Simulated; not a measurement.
Initial-state core-level shifts of the bohrium ion Bh2+ when its valence configuration changes from [Rn] 5f14 6d4 7s1. Calculated with a radial shooting solver on a logarithmic mesh with Libxc functionals: scalar-relativistic Kohn-Sham, PBE, spin-polarised, spherical densities, finite nucleus; open shells are filled with parallel spins first (spin-orbit coupling, left out, can overturn this in heavy ions); Fermi nuclear charge, rms radius 5.97 fm (estimated from 0.836 A^(1/3) + 0.57 fm). Shifts are changes of the shell-averaged eigenvalues in eV (positive: less bound); the change of the density at the nucleus, which sets a Mossbauer isomer shift, is in e/bohr^3, on a base of 2.567e+07.

valence	3p	3d	4f	6s	density at nucleus
5f12 6d6 7s1	-17.318	-17.277	-16.969	-8.750	+984
5f13.5 6d4.5 7s1	-4.181	-4.171	-4.108	-2.159	+248
5f14 6d4 7s0.5 7p0.5	-0.981	-0.980	-0.983	-0.972	-568
5f14 6d5	+2.039	+2.049	+2.023	+2.019	-1182
5f14 6d3.5 7s1 7p0.5	-2.035	-2.040	-2.028	-2.007	+49
5f14 6d2.5 7s2 7p0.5	-4.353	-4.369	-4.324	-4.265	+1268
5f12 6d4 7s1 7p2	-25.683	-25.665	-25.286	-16.788	+1245
5f14 6d3 7s2	-2.255	-2.265	-2.235	-2.210	+1162
5f14 6d3 7s1 7p1	-4.081	-4.091	-4.065	-4.016	+97

Run times: 10 timed runs behind this needed 0.36 to 0.45 s of wall time each (median 0.39 s), on one thread (processor not recorded).
